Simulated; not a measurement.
Results of a calculation; reference values are marked as such.
All-electron atom: the strontium ion Sr+ in [Kr] 5s0.5 4d0.5 (fractional occupations, a model configuration). Code: a radial shooting solver on a logarithmic mesh with Libxc functionals. Model: Dirac Kohn-Sham, HCTH/407, spin-unpolarised, spherical densities, point nucleus; open shells fill j = l - 1/2 first.

X-ray form factor f0, the Fourier transform of the density (f0(0) = 37):

| sin(theta)/lambda (1/angstrom) | f0 (electrons) |
|---|---|
| 0.05 | 36.289 |
| 0.1 | 34.547 |
| 0.15 | 32.381 |
| 0.2 | 30.111 |
| 0.25 | 27.905 |
| 0.3 | 25.880 |
| 0.4 | 22.518 |
| 0.5 | 19.907 |
| 0.6 | 17.709 |
| 0.8 | 13.897 |
| 1 | 10.837 |
| 1.25 | 8.258 |
| 1.5 | 6.783 |
| 2 | 5.324 |

Time and hardware: the calculation behind this took 0.12 s of wall time on one thread of Arm Neoverse V2. The host was shared with other jobs.
